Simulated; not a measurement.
System: GaOFH4, charge 0, singlet. GaOFH4 (SMILES O.[F][GaH2]).
B3LYP-D3(BJ)/def2-TZVP minimum from the program:
```xyz
7

Ga     0.3497    -0.4235    -0.0439
H      0.6175    -1.1922     1.2838
H      1.2617    -0.2095    -1.2971
F     -1.4180    -0.2695    -0.4277
O      0.0581     1.6309     0.6015
H     -0.8896     1.6116     0.3778
H      0.4676     2.2966     0.0348
```
Charge 0, spin multiplicity 1.

Total energies in cc-pVDZ, 20 correlated electrons, 16 frozen orbitals. Radicals and triplets start from unrestricted determinants; spin-orbit coupling is neglected. Correlated methods leave the cores frozen (noble-gas shells, and filled d and f shells in the p block). No relativity.

```json
[
 {"method": "HF", "program": "unnamed code", "energy (Eh)": "-2099.90491", "minus CCSDT(Q) (mEh)": "501.72"},
 {"method": "MP2", "program": "unnamed code", "energy (Eh)": "-2100.37304", "minus CCSDT(Q) (mEh)": "33.59"},
 {"method": "CCSD", "program": "unnamed code", "energy (Eh)": "-2100.39699", "minus CCSDT(Q) (mEh)": "9.64"},
 {"method": "CCSD(T)", "program": "unnamed code", "energy (Eh)": "-2100.40495", "minus CCSDT(Q) (mEh)": "1.68"},
 {"method": "CCSDT(Q)", "program": "unnamed code", "energy (Eh)": "-2100.40663", "minus CCSDT(Q) (mEh)": "0.00"}
]
```

Rough core times of the program's runs on a shared machine: CCSD(T) under 20 s, CCSDT(Q) 7 min.
